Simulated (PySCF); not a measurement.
Work out the structure from these simulated measurements.

Formula: C6H7OP.

| Item | Value |
| --- | --- |
| 13C NMR | chemical shifts (computed TMS as zero) by class: 205.1 (1 C), 162.9 (1 C), 137.9 (1 C), 129.4 (1 C), 118.9 (1 C), 18.2 (1 C) ppm [GIAO PBE0/pcSseg-1] |
| UV, first state | lowest singlet excitation: 4.05 eV (306 nm, f = 0.281) [TDDFT wB97X-D/def2-SVPD] |
| Triplet | lowest triplet excitation (Tamm–Dancoff): 2.30 eV [TDA wB97X-D/def2-SVPD] |
| Rotational structure | rotational constants A, B, C: 3.684, 1.294, 0.963 GHz [GFN2-xTB] |
| NMR, other nuclei | isotropic shieldings of nuclei other than C and H, by class: -24 (1 O), 187 (1 P) ppm [GIAO PBE0/pcSseg-1] |
| Dipole | 1.75 D [wB97X-D/def2-SVPD] |
| 1H NMR | chemical shifts (computed TMS as zero) by class: 6.93 (1 H), 6.91 (1 H), 6.69 (1 H), 5.48 (1 H), 2.54 (3 H) ppm [GIAO PBE0/pcSseg-1] |
| Polarisability | 102.8 au [wB97X-D/def2-SVPD] |

Gas-phase values; electronic properties from PySCF, density fitting. Levels stand in brackets. Isolated species at its GFN2-xTB geometry (one conformer only). Each NMR value is the plain mean over a class of atoms that symmetry, rotation or inversion makes alike.

Problem. What is the compound? Reason from the data.

Solution. Numbering: `[CH2:1]=[CH:2][c:3]1[o:4][c:5]([CH3:6])[cH:7][p:8]1`. 6 carbons fall into 6 classes; from least to most shielded: substituted aromatic carbon [C3] (205.1 ppm), substituted aromatic carbon [C5] (162.9 ppm), alkene CH carbon [C2] (137.9 ppm), aromatic CH carbon [C7] (129.4 ppm), terminal =CH2 carbon [C1] (118.9 ppm), benzylic-type carbon [C6] (18.2 ppm). Hydrogen classes from least to most shielded: 1 H on an aromatic CH carbon, C7 (6.93 ppm), 1 H on an alkene CH carbon, C2 (6.91 ppm), 1 H on a terminal =CH2 carbon, C1 (6.69 ppm), 1 H on a terminal =CH2 carbon, C1 (5.48 ppm), 3 H on a benzylic-type carbon, C6 (2.54 ppm). The other shieldings belong to: -24 ppm, furan-type oxygen [O4]; 187 ppm, phosphorus bonded to 2 C [P8]. By its constants the optimised geometry is an asymmetric top. Structure: `C=Cc1oc(C)cp1`. Computed isomers that give other values at the same levels: `C=Cc1coc(C)p1` (13C chemical shifts (computed TMS as zero) by class: 206.3 (1 C), 152.0 (1 C), 151.8 (1 C), 136.7 (1 C), 122.1 (1 C), 22.2 (1 C) ppm); `C=CC1=C[P@H](=O)C=C1` (13C chemical shifts (computed TMS as zero) by class: 155.8 (1 C), 144.6 (1 C), 141.4 (1 C), 139.3 (1 C), 133.0 (1 C), 127.1 (1 C) ppm); `COc1ccccp1` (13C chemical shifts (computed TMS as zero) by class: 205.2 (1 C), 161.1 (1 C), 136.3 (1 C), 132.3 (1 C), 127.5 (1 C), 59.7 (1 C) ppm). The assignments are read from this structure; whether some other isomer fits the data as well wasn't checked.

Conformer computed: `[CH2:1]=[CH:2][c:3]1[o:4][c:5]([CH3:6])[cH:7][p:8]1`: C1–C2–C3–O4 -179°.

Wall time of the runs with 15 atoms in the input: PBE0/pcSseg-1 NMR shielding (4 runs), 23 to 73 s each; TDDFT wB97X-D/def2-SVPD, 72 s. They ran on one thread of Arm Neoverse V1 or Arm Neoverse V2 (where recorded). Each time covers all that its run computed. Some hosts were shared with other jobs.
